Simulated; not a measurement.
Basis-set extrapolation for C₃H₆SSi (`S[SiH2]C1=CC1`) (PBE0-D4/def2-TZVP geometry, frozen core, the Gaussian-basis code of the program). Multiplicity 1, RHF reference.

```
                      def2-TZVPP   def2-QZVPP
                 HF  -803.569449  -803.594677
    MP2 correlation    -0.777502    -0.832880
CCSD(T) correlation    -0.866947      not run
```

Energies in hartree. Use E(X) = E(∞) + A·exp(−7.88·√X) for Hartree–Fock and E(X) = E(∞) + B·X^(−2.97) for correlation, with X = 3 and 4, and add CCSD(T) minus MP2 of the smaller set to the MP2 limit.

Q: What is the CCSD(T) energy at the basis-set limit?

A: HF limit: -803.594677 + (-0.025228) × 0.13774 = -803.59815. MP2 limit: -0.832880 + (-0.055378) × 0.74074 = -0.87390. Higher-order term: -0.866947 − (-0.777502) = -0.08944. Total: -804.56149 hartree, 328.4 kJ/mol below CCSD(T)/def2-TZVPP.

Wall-clock times of runs on this molecule (11 atoms): PBE0-D4/def2-TZVPP single point, 1.1 s; CCSD(T)/def2-TZVPP single point, 35 s. They ran on 4 threads of AMD EPYC 9R45. The hosts were shared with other jobs. The program was a development build.
